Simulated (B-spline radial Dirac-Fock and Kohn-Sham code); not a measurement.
Lr⁶³⁺: scattering cross sections and density moments

System: lawrencium as Lr⁶³⁺ in the configuration [Kr] 4d4.

Model: configuration-average Dirac-Fock orbitals. Program: a radial B-spline solver.

```
Sum of ⟨r⟩                          : 5.683 bohr
Sum of ⟨r²⟩                         : 1.251 bohr²
Sum of ⟨1/r⟩                        : 838.15 per bohr
Langevin diamagnetic susceptibility : -0.991 × 10⁻⁶ cm³/mol
Lamb shielding (α²/3)Σ⟨1/r⟩         : 14880 ppm
```

Coherent scattering is the Thomson cross section weighted by f₀², without anomalous dispersion; incoherent scattering is Klein-Nishina weighted by S. The Lamb formula is the non-relativistic shielding expression. Electron correlation is left out. A dash stands where the photon energy is too low for the impulse approximation behind that column.

```
hν (keV)  coherent (b)  incoherent (b)  incoherent per electron (b)
       1          1063               –                            –
       2          1058               –                            –
       5          1026               –                            –
  8.0478         969.8               –                            –
      10         924.9               –                            –
      30         467.3           6.503                        0.163
     100         97.57           12.53                        0.313
    1000         1.730           8.170                        0.204
```

Incoherent scattering overtakes coherent scattering between 100 and 1000 keV.

Values without a named source are computed, but for edge energies of neutral atoms, which are taken from tables.
